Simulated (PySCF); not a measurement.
# HOMO energy and vertical ionisation energy

ωB97X-D3(BJ)/ma-def2-TZVP single points (PySCF) on relaxed neutral molecules. The ionisation energy is the difference of two SCF energies at the neutral's structure.

```json
{"molecule": "`C[C@H](F)CBr` (C3H6BrF)", "−ε(HOMO) / eV": "10.66", "vertical ionisation energy / eV": "10.77"}
{"molecule": "carbon tetrabromide, `BrC(Br)(Br)Br` (CBr4)", "−ε(HOMO) / eV": "10.70", "vertical ionisation energy / eV": "?"}
{"molecule": "tribromofluoromethane, `FC(Br)(Br)Br` (CBr3F)", "−ε(HOMO) / eV": "10.75", "vertical ionisation energy / eV": "10.84"}
{"molecule": "bromochloromethane, `ClCBr` (CH2BrCl)", "−ε(HOMO) / eV": "10.84", "vertical ionisation energy / eV": "10.99"}
{"molecule": "dibromodifluoromethane, `FC(F)(Br)Br` (CBr2F2)", "−ε(HOMO) / eV": "11.07", "vertical ionisation energy / eV": "11.22"}
{"molecule": "`ClC(Cl)(Cl)Br` (CBrCl3)", "−ε(HOMO) / eV": "11.15", "vertical ionisation energy / eV": "11.17"}
{"molecule": "`FC(F)(Cl)Br` (CBrClF2)", "−ε(HOMO) / eV": "11.38", "vertical ionisation energy / eV": "11.55"}
{"molecule": "bromotrifluoromethane, `FC(F)(F)Br` (CBrF3)", "−ε(HOMO) / eV": "11.71", "vertical ionisation energy / eV": "12.00"}
```

Problem. Fit a straight line to the complete rows and predict the ionisation energy of carbon tetrabromide, `BrC(Br)(Br)Br` (CBr4).

Solution. IE = -1.475 + 1.146·(−ε) (7 points, rms 0.06 eV, correlation 0.989). At 10.70 this gives 10.79 eV; the calculation itself gave 10.70 eV, so the fit is off by 0.09.

(carbon tetrabromide) Structures, frequencies and single points took 23 min of wall time on 1 thread of Arm Neoverse V1 (shared host), launched as `OMP_NUM_THREADS=1 python redox_run.py task.json out`.
